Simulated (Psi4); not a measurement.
Al2Cl4F2, singlet (typed; the unrestricted solution is spin-contaminated), geometry from GFN2-xTB (such geometries of metal compounds can be far from the true shape), with bond 4-1 at 2.2 times its length; Psi4 with HF/STO-3G.

Psi4 was given this input:
```
memory 2 GB

molecule mol {
0 1
Al    1.464193   -0.010430    0.005977
Al   -1.464193    0.010430   -0.005977
F     0.008244    1.158361    0.001778
Cl    3.026045   -0.027903    4.147660
Cl    2.189512   -0.012710   -1.870747
F    -0.008244   -1.158361   -0.001778
Cl   -2.189512    0.012710    1.870747
Cl   -2.174126    0.018372   -1.888560
}

set {
  basis sto-3g
  reference uhf
  stability_analysis follow
  scf_type pk
}

energy('scf')
print_variables()
```

Output, abridged:

```
   => Loading Basis Set <=

    Name: STO-3G
    Role: ORBITAL
    Keyword: BASIS

         ---------------------------------------------------------
                                   SCF
               by Justin Turney, Rob Parrish, Andy Simmonett
                          and Daniel G. A. Smith
                              UHF Reference
         ---------------------------------------------------------

  ==> Geometry <==

    Molecular point group: c1
    Full point group: C1

    Geometry (in Angstrom), charge = 0, multiplicity = 1:

       Center              X                  Y                   Z               Mass
    ------------   -----------------  -----------------  -----------------  -----------------
         AL           1.335693885480    -0.008992392598    -0.334774115554    26.981538530000
         AL          -1.592692114520     0.011867607402    -0.346728115554    26.981538530000
         F           -0.120255114520     1.159798607402    -0.338973115554    18.998403162730
         CL           2.897545885480    -0.026465392598     3.806908884446    34.968852682000
         CL           2.061012885480    -0.011272392598    -2.211498115554    34.968852682000
         F           -0.136743114520    -1.156923392598    -0.342529115554    18.998403162730
         CL          -2.318011114520     0.014147607402     1.529995884446    34.968852682000
         CL          -2.302625114520     0.019809607402    -2.229311115554    34.968852682000

  Running in c1 symmetry.

  Rotational constants: A =      0.02398  B =      0.01321  C =      0.00898 [cm^-1]
  Rotational constants: A =    718.89062  B =    396.12454  C =    269.27220 [MHz]
  Nuclear repulsion =  847.901236096747880

  Charge       = 0
  Multiplicity = 1
  Electrons    = 112
  Nalpha       = 56
  Nbeta        = 56

  ==> Algorithm <==

  SCF Algorithm Type is PK.
  DIIS enabled.
  MOM disabled.
  Fractional occupation disabled.
  Guess Type is SAD.
  Energy threshold   = 1.00e-06
  Density threshold  = 1.00e-06
  Integral threshold = 1.00e-12

  ==> Primary Basis <==

  Basis Set: STO-3G
    Blend: STO-3G
    Number of shells: 36
    Number of basis functions: 64
    Number of Cartesian functions: 64
    Spherical Harmonics?: true
    Max angular momentum: 1

  ==> Integral Setup <==

  Using in-core PK algorithm.
   Calculation information:
      Number of atoms:                   8
      Number of AO shells:              36
      Number of primitives:            108
      Number of atomic orbitals:        64
      Number of basis functions:        64

      Integral cutoff                 1.00e-12
      Number of threads:                 1

  Performing in-core PK
  Using 4328480 doubles for integral storage.
  We computed 90059 shell quartets total.
  Whereas there are 222111 unique shell quartets.

  ==> DiskJK: Disk-Based J/K Matrices <==

    J tasked:                  Yes
    K tasked:                  Yes
    wK tasked:                  No
    Schwarz Cutoff:          1E-12

  Minimum eigenvalue in the overlap matrix is 3.0678708031E-01.
  Reciprocal condition number of the overlap matrix is 1.6357055837E-01.
    Using symmetric orthogonalization.

  ==> Pre-Iterations <==

  SCF Guess: Superposition of Atomic Densities via on-the-fly atomic UHF (no occupation information).

   -------------------------
    Irrep   Nso     Nmo
   -------------------------
     A         64      64
   -------------------------
    Total      64      64
   -------------------------

  ==> Iterations <==

                        Total Energy        Delta E     RMS |[F,P]|

   @UHF iter SAD: -2489.21190635769017   -2.48921e+03   0.00000e+00
   @UHF iter   1: -2492.44464943504317   -3.23274e+00   7.51314e-03 DIIS/ADIIS
   @UHF iter   2: -2492.16153127412508    2.83118e-01   4.68753e-03 DIIS/ADIIS
   @UHF iter   3: -2492.65432758077259   -4.92796e-01   2.42847e-03 DIIS/ADIIS
   @UHF iter   4: -2492.67150374825405   -1.71762e-02   1.35393e-03 DIIS/ADIIS
   @UHF iter   5: -2492.68180726138735   -1.03035e-02   5.27495e-04 DIIS/ADIIS
   @UHF iter   6: -2492.69126115144172   -9.45389e-03   5.50774e-04 DIIS/ADIIS
   @UHF iter   7: -2492.17946978557438    5.11791e-01   3.88363e-03 DIIS/ADIIS
   @UHF iter   8: -2492.18595797142461   -6.48819e-03   3.71332e-03 DIIS/ADIIS
   @UHF iter   9: -2492.18579697997075    1.60991e-04   3.71347e-03 DIIS/ADIIS
   @UHF iter  10: -2492.68511087992465   -4.99314e-01   3.77891e-04 DIIS/ADIIS
   @UHF iter  11: -2492.69607122713569   -1.09603e-02   4.20894e-04 DIIS/ADIIS
   @UHF iter  12: -2492.68799770445958    8.07352e-03   4.58400e-04 DIIS/ADIIS
   @UHF iter  13: -2492.68708214230901    9.15562e-04   4.66504e-04 DIIS/ADIIS
   @UHF iter  14: -2492.69267978958715   -5.59765e-03   5.44554e-04 DIIS/ADIIS
   @UHF iter  15: -2492.69074217354000    1.93762e-03   5.25948e-04 DIIS/ADIIS
   @UHF iter  16: -2492.69924201811546   -8.49984e-03   3.35095e-04 DIIS/ADIIS
   @UHF iter  17: -2492.70044210622291   -1.20009e-03   4.13050e-04 DIIS/ADIIS
   @UHF iter  18: -2492.69911116110097    1.33095e-03   4.55945e-04 DIIS/ADIIS
   @UHF iter  19: -2492.69881640360154    2.94757e-04   6.30031e-04 DIIS/ADIIS
   @UHF iter  20: -2492.69532119000996    3.49521e-03   8.19822e-04 DIIS/ADIIS
   @UHF iter  21: -2492.64756006829612    4.77611e-02   2.56351e-03 DIIS/ADIIS
   @UHF iter  22: -2492.62651847063808    2.10416e-02   3.01255e-03 DIIS/ADIIS
   @UHF iter  23: -2492.67036215946518   -4.38437e-02   1.88519e-03 DIIS/ADIIS
   @UHF iter  24: -2492.69397585767501   -2.36137e-02   8.50539e-04 DIIS/ADIIS
   @UHF iter  25: -2492.69755868813763   -3.58283e-03   4.75993e-04 DIIS/ADIIS
   @UHF iter  26: -2492.69789526741988   -3.36579e-04   3.20008e-04 DIIS/ADIIS
   @UHF iter  27: -2492.69605278220570    1.84249e-03   4.24491e-04 DIIS/ADIIS
   @UHF iter  28: -2492.69760421933643   -1.55144e-03   3.61193e-04 DIIS/ADIIS
   @UHF iter  29: -2492.69291152542337    4.69269e-03   6.24376e-04 DIIS/ADIIS
   @UHF iter  30: -2492.69812836362098   -5.21684e-03   2.22202e-04 DIIS/ADIIS
   @UHF iter  31: -2492.69727007750589    8.58286e-04   2.32488e-04 DIIS/ADIIS
   @UHF iter  32: -2492.68990083378139    7.36924e-03   7.35409e-04 DIIS/ADIIS
   @UHF iter  33: -2492.69008276989916   -1.81936e-04   7.26103e-04 DIIS/ADIIS
   @UHF iter  34: -2492.68220966034914    7.87311e-03   1.15068e-03 DIIS/ADIIS
   @UHF iter  35: -2492.67684843404732    5.36123e-03   1.38337e-03 DIIS/ADIIS
   @UHF iter  36: -2492.69227148657228   -1.54231e-02   5.60847e-04 DIIS/ADIIS
   @UHF iter  37: -2492.69198408635930    2.87400e-04   5.84977e-04 DIIS/ADIIS
   @UHF iter  38: -2492.69384457394290   -1.86049e-03   4.16912e-04 DIIS/ADIIS
   @UHF iter  39: -2492.69593840184643   -2.09383e-03   8.26587e-05 DIIS
   @UHF iter  40: -2492.69592964820185    8.75364e-06   9.37868e-05 DIIS
   @UHF iter  41: -2492.69602972120674   -1.00073e-04   4.27928e-05 DIIS
   @UHF iter  42: -2492.69605212014858   -2.23989e-05   1.46662e-05 DIIS
   @UHF iter  43: -2492.69605330021841   -1.18007e-06   1.38508e-05 DIIS
   @UHF iter  44: -2492.69604843812385    4.86209e-06   3.72442e-06 DIIS
   @UHF iter  45: -2492.69604440593093    4.03219e-06   2.07649e-06 DIIS
   @UHF iter  46: -2492.69604445700224   -5.10713e-08   4.61418e-07 DIIS
  Energy and wave function converged.

    Negative totally symmetric eigenvalue detected: -0.229211
    Wavefunction unstable!
    Lowest UHF->UHF stability eigenvalues:
       A -0.229211

    Rotating orbitals by 0.5 * pi / 2 radians along unstable eigenvector.
    Running SCF again with the rotated orbitals.
   @UHF iter  47: -2492.58002573374461   -2.49258e+03   5.08729e-03 DIIS/ADIIS
   @UHF iter  48: -2492.65628202501512   -7.62563e-02   2.59844e-03 DIIS/ADIIS
   @UHF iter  49: -2492.78470121056716   -1.28419e-01   1.84107e-03 DIIS/ADIIS
   @UHF iter  50: -2492.81584388267220   -3.11427e-02   9.68834e-04 DIIS/ADIIS
   @UHF iter  51: -2492.82505890305811   -9.21502e-03   3.55824e-04 DIIS/ADIIS
   @UHF iter  52: -2492.82557648615830   -5.17583e-04   1.92132e-04 DIIS/ADIIS
   @UHF iter  53: -2492.82577008335420   -1.93597e-04   3.69253e-05 DIIS
   @UHF iter  54: -2492.82577750027576   -7.41692e-06   8.84885e-06 DIIS
   @UHF iter  55: -2492.82577793292648   -4.32651e-07   1.12278e-06 DIIS
   @UHF iter  56: -2492.82577795147881   -1.85523e-08   1.10995e-06 DIIS
   @UHF iter  57: -2492.82577797159593   -2.01171e-08   7.82920e-07 DIIS
    Negative totally symmetric eigenvalue detected: -0.001339
    Wavefunction unstable!
    Lowest UHF->UHF stability eigenvalues:
       A -0.001339

    Rotating orbitals by 0.5 * pi / 2 radians along unstable eigenvector.
    There's still a negative eigenvalue. Try modifying FOLLOW_STEP_SCALE
    or increasing MAX_ATTEMPTS (not available for PK integrals).

  ==> Post-Iterations <==

   @Spin Contamination Metric:   1.001212861E+00
   @S^2 Expected:                0.000000000E+00
   @S^2 Observed:                1.001212861E+00
   @S   Expected:                0.000000000E+00
   @S   Observed:                0.000000000E+00

    Orbital Energies [Eh]
    ---------------------

    Alpha Occupied:

[...]
    Alpha Virtual:

[...]
    Beta Occupied:

[...]
    Beta Virtual:

[...]
    Final Occupation by Irrep:
              A
    DOCC [    56 ]
    SOCC [     0 ]
    NA   [    56 ]
    NB   [    56 ]

  @UHF Final Energy: -2492.82577797159593

   => Energetics <=

    Nuclear Repulsion Energy =            847.9012360967478799
    One-Electron Energy =               -5160.0136843650398077
    Two-Electron Energy =                1819.2866702966957746
    Total Energy =                      -2492.8257779715959259

  UHF NO Occupations:
  HONO-2 :   54  A 1.9998759
  HONO-1 :   55  A 1.9995440
  HONO-0 :   56  A 1.0330699
  LUNO+0 :   57  A 0.9669301
  LUNO+1 :   58  A 0.0004560
  LUNO+2 :   59  A 0.0001241
  LUNO+3 :   60  A 0.0000182

Computation Completed

Properties will be evaluated at   0.000000,   0.000000,   0.000000 [a0]

Properties computed using the SCF density matrix

 Multipole Moments:

 ------------------------------------------------------------------------------------
     Multipole            Electronic (a.u.)      Nuclear  (a.u.)        Total (a.u.)
 ------------------------------------------------------------------------------------

 L = 1.  Multiply by 2.5417464519 to convert [e a0] to [Debye]
 Dipole X            :          0.2737103            0.1714401            0.4451504
 Dipole Y            :         -0.0036017           -0.0019180           -0.0055197
 Dipole Z            :          1.0803743            0.4546210            1.5349953
 Magnitude           :                                                    1.5982490

 ------------------------------------------------------------------------------------

  Variable Map:
  ----------------------------------------------------------------------------
[...]
  Array Variable Map:
  ----------------------------------------------------------------------------
[...]
[...]
```

The run did not converge; its last values are not results.
